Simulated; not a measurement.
`B[SiH2]BO` + `N=C=N` → `BN=C=N` + `OB[SiH3]`  (cleavage of the B–Si bond)

Computed with an electronic-structure code on PBE0-D4/def2-TZVP structures; ΔE is electronic, products minus reactants. CBS: MP2 limit from def2 TZ/QZ plus the TZ coupled-cluster correction, frozen cores. This one scheme is used for every species. DFT in def2-TZVPP. HSE06 is defined as in plane-wave codes. One conformer a species, not always the lowest.

| level | ΔE (kJ/mol) |
| --- | --- |
| HSE06 | -132.5 |
| CAM-B3LYP | -146.0 |
| MP2/def2-TZVPP | -140.5 |
| MP2/def2-QZVPP | -140.3 |

Task: What does CCSD(T)/CBS give? (Estimate.)

Result: the program gave: -130.9 kJ/mol. The listed levels differ from it by -1.6, -15.1, -9.6, -9.4 kJ/mol.

Largest T1 diagnostic among the species: 0.017.

At CCSD(T), def2-SVP lies −20.4 kJ/mol from the extrapolated value and def2-TZVPP −0.6 kJ/mol. Leaving LDA and LC-ωPBE aside and taking each functional with its dispersion term where it has one, the values, not all of them listed here, spread over 19.1 kJ/mol, from CAM-B3LYP-D4 to revPBE-D4. LDA lies −9.8 kJ/mol from PBE without D4.

CCSD(T)/CBS has its own doubt, a few kJ/mol and more with outer-core shells, so smaller differences from it don't rank the levels.

Wall-clock times of runs on species here (5 to 10 atoms): CCSD(T)/def2-SVP single point (4 runs), 0.45 to 2.5 s each; PBE0-D4/def2-TZVP vibrational analysis (4 runs), 10 to 89 s each. They ran on 2 to 4 threads of various Arm Neoverse and Intel Xeon processors. The hosts were shared with other jobs. The program was a development build.
